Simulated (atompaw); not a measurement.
## Scattering properties, PAW (atompaw) potential for Bk (Z = 97)

* Element: Bk (Z = 97)
* Generator: atompaw 4.2.0.5
* Type: PAW
* Functional: LDA (PW92)
* Relativity: scalar-relativistic
* Frozen core: [Xe] 4f14 5d10 6s2
* Valence charge: 17
* Reference configuration: 5f9 6p6 6d0 7s0.5 7p0 (charge +1.5)
* Partial waves: 7s (bound): rc 2.70 bohr; 7s channel at 0.75 Ry: rc 3.00 bohr; 6p (bound): rc 2.55 bohr; 7p (bound, empty): rc 3.00 bohr; 6d (bound, empty): rc 3.00 bohr; 6d channel at 0.05 Ry: rc 3.00 bohr; 5f (bound): rc 1.45 bohr; 5f channel at 3.1 Ry: rc 1.45 bohr
* Local potential: troulliermartins scheme with l = 4 at 0 Ry, radius 1.95 bohr
* Core correction: smooth core density matched at 1.80 bohr
* Augmentation charge: sinc compensation charge, radius 2.65 bohr; PAW radius 3.00 bohr; waves and projectors: custom polynom2 7 10 vanderbiltortho

The phase is arctan(r·u′/u) with u = r·R(r), unwrapped; energies in Ry, scanned from -5 to 5 Ry. A pole is an energy at which the radial function vanishes at the test radius. The pseudo phase is shifted by a multiple of π to meet the all-electron one at the reference energy, and phase errors are pseudo minus all-electron; the curves can meet again beyond the range given. Levels narrower than the energy grid can be missing from the lists of poles. Where the grid stepped over a known ghost or core level, its pole and its step of π were put in at the level’s energy.

For each channel, where are the poles, and over which energies does the pseudopotential scatter like the atom?

```json
{"channel": "s", "radius (bohr)": "3.01", "reference energy (Ry)": "-0.91", "poles, all-electron": "-4.75, 1.31", "poles, pseudo": "-0.99, 1.31", "unbroken range about the reference energy with phases within 0.05 rad": "-1.0 to 4.0", "phase error 1 Ry above the reference energy (rad)": "+0.000"}
{"channel": "p", "radius (bohr)": "3.01", "reference energy (Ry)": "-0.56", "poles, all-electron": "-2.35, 3.15", "poles, pseudo": "-2.36, 0.10, 2.79", "unbroken range about the reference energy with phases within 0.05 rad": "below -0.2", "phase error 1 Ry above the reference energy (rad)": "-2.586"}
{"channel": "d", "radius (bohr)": "3.01", "reference energy (Ry)": "-0.74", "poles, all-electron": "0.13", "poles, pseudo": "0.13, 1.96", "unbroken range about the reference energy with phases within 0.05 rad": "below 1.4", "phase error 1 Ry above the reference energy (rad)": "-0.000"}
{"channel": "f", "radius (bohr)": "3.01", "reference energy (Ry)": "-1.03", "poles, all-electron": "-0.97, 3.08", "poles, pseudo": "-0.97, 3.08", "unbroken range about the reference energy with phases within 0.05 rad": "the whole range", "phase error 1 Ry above the reference energy (rad)": "+0.001"}
```

Note: ghost states, extra bound levels that the all-electron valence spectrum of the same l lacks: s at -334.1 eV, s at -13.4 eV. A true bound ghost makes a file unfit for plane-wave use.

Phases in the d channel:

| E (Ry) | all-electron | pseudo |
| --- | --- | --- |
| -5.00 | 1.406 | 1.405 |
| -4.76 | 1.401 | 1.400 |
| -4.52 | 1.395 | 1.395 |
| -4.28 | 1.389 | 1.388 |
| -4.04 | 1.382 | 1.381 |
| -3.80 | 1.374 | 1.373 |
| -3.56 | 1.365 | 1.364 |
| -3.32 | 1.354 | 1.353 |
| -3.08 | 1.341 | 1.340 |
| -2.84 | 1.326 | 1.325 |
| -2.60 | 1.307 | 1.306 |
| -2.36 | 1.284 | 1.282 |
| -2.12 | 1.252 | 1.251 |
| -1.88 | 1.207 | 1.206 |
| -1.64 | 1.138 | 1.137 |
| -1.40 | 1.018 | 1.017 |
| -1.16 | 0.755 | 0.754 |
| -0.92 | 0.047 | 0.046 |
| -0.68 | -0.896 | -0.896 |
| -0.44 | -1.288 | -1.288 |
| -0.20 | -1.453 | -1.453 |
| 0.04 | -1.545 | -1.545 |
| 0.28 | -1.607 | -1.607 |
| 0.52 | -1.656 | -1.657 |
| 0.76 | -1.700 | -1.702 |
| 1.00 | -1.744 | -1.751 |
| 1.24 | -1.794 | -1.816 |
| 1.48 | -1.854 | -1.942 |
| 1.72 | -1.938 | -2.884 |
| 1.96 | -2.066 | -4.715 |
| 2.20 | -2.294 | -4.902 |
| 2.44 | -2.747 | -5.022 |
| 2.68 | -3.452 | -5.165 |
| 2.92 | -3.976 | -5.388 |
| 3.16 | -4.240 | -5.795 |
| 3.40 | -4.381 | -6.438 |
| 3.64 | -4.467 | -6.985 |
| 3.88 | -4.525 | -7.283 |
| 4.12 | -4.567 | -7.445 |
| 4.36 | -4.600 | -7.543 |
| 4.60 | -4.626 | -7.609 |
| 4.84 | -4.647 | -7.656 |

The atompaw run behind this needed 12 s on one thread (processor not recorded).
